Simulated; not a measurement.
Species: the phosphorus ion P2+. Configuration: [Ne] 3s2 3p0.75 3d0.25 (fractional occupations, a model configuration). Method: scalar-relativistic Kohn-Sham, r2SCAN, spin-unpolarised, spherical densities, finite nucleus; meta-GGA in the generalised Kohn-Sham scheme; Fermi nuclear charge, rms radius 3.1889 fm; computed with a radial shooting solver on a logarithmic mesh with Libxc functionals.

Local quantities along the radius. ELF = 1/(1 + alpha^2) is the electron localisation function; alpha = (tau - tau_W)/tau_unif compares the Pauli kinetic energy density with that of the uniform gas. tau is taken from the large components.

```
   r/bohr * ELF (the largest magnitude, 1, reaches the edge; | marks zero)
 0.004858 |                                                      *
 0.006275 |                                                      *
 0.008042 |                                                      *
  0.01039 |                                                      *
  0.01342 |                                                      *
   0.0172 |                                                      *
  0.02221 |                                                      *
  0.02846 |                                                      *
  0.03677 |                                                      *
  0.04712 |                                                      *
  0.06086 |                                                     *
  0.07799 |                                                    *
   0.1007 |                                             *
   0.1301 |                        *
   0.1668 |           *
   0.2154 |               *
   0.2761 |                                *
   0.3566 |                                            *
    0.457 |                                               *
   0.5903 |                                            *
   0.7564 |                          *
   0.9771 |    *
    1.262 |           *
    1.617 |                                         *
    2.089 |                                          *
    2.677 |                      *
    3.459 | *
    4.432 *
    5.725 *
    7.337 *
```

On this mesh the ELF has minima near r = 0.19, 1.1 bohr, which separate the shells, and maxima near 0.46 (0.87), 1.8 (0.82).

The run behind this took 0.1 s of wall time on one thread (processor not recorded).
